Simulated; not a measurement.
Reactions of C₂H₉BSi₂, SMILES `CBC1[SiH2][SiH2]1`.

Computed with an electronic-structure code on PBE0-D4/def2-TZVP structures; ΔE is electronic, products minus reactants. CBS: MP2 limit from def2 TZ/QZ plus the TZ coupled-cluster correction, frozen cores. This one scheme is used for every species. def2 core potentials past Kr. For Br, Cd, Ge outer-core shells are correlated without core-valence functions, which leaves a few kJ/mol of doubt a bond. Scalar relativity is left out up to krypton. Each species was taken in one conformer, which may not be the lowest. Close contacts that the SMILES don't draw, and that count in the energies: Br···B 2.46 Å in `CBC(Cl)Br`; H···Si 1.62 Å in `C[SiH2]C1[SiH2][SiH2]1`.

Problem. Order these by ΔE at CCSD(T)/CBS, lowest first. (Best estimate.)
A. `CBC1[SiH2][SiH2]1` + `N[SiH](O)F` → `CBO[SiH](N)F` + `C1[SiH2][SiH2]1`
B. `CBC1[SiH2][SiH2]1` + `Cl[CH]([GeH3])Br` → `CBC(Cl)Br` + `[GeH3][CH]1[SiH2][SiH2]1`
C. `CBC1[SiH2][SiH2]1` + `CC#CO` → `BC1[SiH2][SiH2]1` + `CC#COC`
D. `CBC1[SiH2][SiH2]1` + `OCS` → `COCS` + `BC1[SiH2][SiH2]1`
E. `CBC1[SiH2][SiH2]1` + `CO[SiH2][SiH3]` → `CBO[SiH2][SiH3]` + `CC1[SiH2][SiH2]1`
F. `CBC1[SiH2][SiH2]1` + `C[SiH2][AlH][F]` → `C[BH][AlH][F]` + `C[SiH2]C1[SiH2][SiH2]1`
G. `CBC1[SiH2][SiH2]1` + CH₃NH₂ → `CBNC` + `C1[SiH2][SiH2]1`
H. `CBC1[SiH2][SiH2]1` + `C[CH2][Cd][CH3]` → `[CH3][Cd][CH](C)C` + `BC1[SiH2][SiH2]1`

Solution. E (-1.30 eV), G (-0.96 eV), A (-0.83 eV), B (+0.04 eV), H (+0.56 eV), D (+0.79 eV), C (+0.92 eV), F (+1.09 eV).

Largest T1 diagnostic: 0.014, for `C[SiH2]C1[SiH2][SiH2]1`.

Wall-clock times of runs on species here (7 to 15 atoms): PBE0-D4/def2-TZVP relaxation (22 runs), 4.4 s to 3.9 min each on 2 to 4 threads, plus one NVIDIA H100 GPU for 3 of the runs; PBE0-D4/def2-TZVP vibrational analysis (15 runs), 25 s to 4.1 min each on 2 to 4 threads, plus one NVIDIA H100 GPU for one of the runs. They ran on various AMD EPYC, Arm Neoverse and Intel Xeon processors (where recorded). Some hosts and some GPUs were shared with other jobs. The program was a development build.
